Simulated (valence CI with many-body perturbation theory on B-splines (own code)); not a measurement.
# Ds69+: one-electron terms

Calculated by relativistic CI+MBPT: five valence electrons over a frozen Dirac-Fock core [Kr], a basis of 7 s, 7 p, 8 d, 6 f, 4 g, 1 h functions for each j, with the one-electron correlation potential Σ1 (screened to all orders), the two-electron term Σ2, the three-electron term Σ3, Breit, model QED; selected single and double excitations, second order for the rest, scaled by the run's own slope (own B-spline code, finite nucleus).

The last digits are not significant, and no measured levels were compared; by estimate large intervals hold to a few tenths of a per cent, small ones and those within an open d or f shell to about a per cent. Excitations out of the core, of the other parity, are not computed and may begin above about 247 eV (a cautious bound); beyond it only levels of the ground parity were kept, without lifetimes.

These are the spectroscopic orbitals of the CI (the correlating ones are not listed), shaped by the core and the other valence electrons. h is the expectation value of the core's Dirac-Fock operator, without the valence repulsion; Σ1 is computed up to l = 3 at one energy for each symmetry, that of its lowest orbital but kept below the first core excitation, so for empty shells it is not the orbital's own correlation shift; Breit and QED include the response of the core.

```csv
Orbital,h (hartree),Σ1 (cm⁻¹),Breit (cm⁻¹),QED (cm⁻¹),⟨r⟩ (bohr)
5s1/2,-149.01,-14137,33228,23163,0.3837
6s1/2,-97.803,-5691,17423,12498,0.5847
7s1/2,-69.146,-2994,10085,7439,0.8294
5p1/2,-145.08,-15180,50330,4990,0.3817
6p1/2,-95.659,-6305,27063,2737,0.5855
7p1/2,-67.849,-3359,15552,1643,0.8330
5p3/2,-131.16,-10612,21521,5214,0.4254
6p3/2,-88.122,-4772,12071,2960,0.6375
7p3/2,-63.307,-2640,8666,1814,0.8944
4d3/2,-205.83,-26965,47205,-2440,0.2367
5d3/2,-125.47,-13342,21334,-802,0.4151
6d3/2,-84.978,-6264,11724,-401,0.6350
4d5/2,-200.25,-24496,30048,-48.3,0.2450
5d5/2,-122.85,-12869,13932,242,0.4250
6d5/2,-83.525,-5969,7782,167,0.6469
4f5/2,-187.3,-50980,19662,-3277,0.2180
5f5/2,-117.11,-13149,8697,-1283,0.4051
4f7/2,-185.5,-40399,8704,-2029,0.2217
5f7/2,-116.23,-12045,3938,-717,0.4090
5g7/2,-111.88,,730,-662,0.3715
5g9/2,-111.52,,-675,-398,0.3736
```

Among the shells of the start configuration 4d5, Σ1 is largest in size for 4d3/2, where it is 0.060 % of h.

Lowest root of each symmetry, sizes in configuration state functions:

| J | Parity | Roots | Reference | Variational | Second order | Change by selected CI (cm⁻¹) | Change by second order (cm⁻¹) |
| --- | --- | --- | --- | --- | --- | --- | --- |
| 1/2 | even | 4 | 77 | 20589 | 182080 | -12794 | -22 |
| 3/2 | even | 7 | 141 | 26385 | 358940 | -11164 | -52 |
| 5/2 | even | 10 | 183 | 27376 | 484913 | -11301 | -113 |
| 7/2 | even | 7 | 192 | 25026 | 536325 | -10873 | -181 |
| 9/2 | even | 5 | 181 | 25110 | 450243 | -11526 | -187 |
| 11/2 | even | 3 | 150 | 25630 | 400792 | -10987 | -61 |
| 13/2 | even | 1 | 112 | 19219 | 323883 | -10766 | -28 |
| 1/2 | odd | 3 | 27 | 31978 | 246524 | -20169 | -23 |
| 3/2 | odd | 4 | 48 | 28814 | 357081 | -18247 | -51 |
| 5/2 | odd | 5 | 61 | 28773 | 480311 | -21532 | -54 |
| 7/2 | odd | 5 | 63 | 29717 | 732743 | -23620 | -127 |
| 9/2 | odd | 4 | 54 | 28978 | 853322 | -21052 | -200 |
| 11/2 | odd | 3 | 42 | 29524 | 600550 | -19947 | -159 |
| 13/2 | odd | 2 | 28 | 30965 | 653232 | -19690 | -103 |

Time and hardware: the calculation behind this took 3 min of wall time on one thread of Intel Xeon at 2.3 GHz. The host was shared with other jobs, which can slow a run.
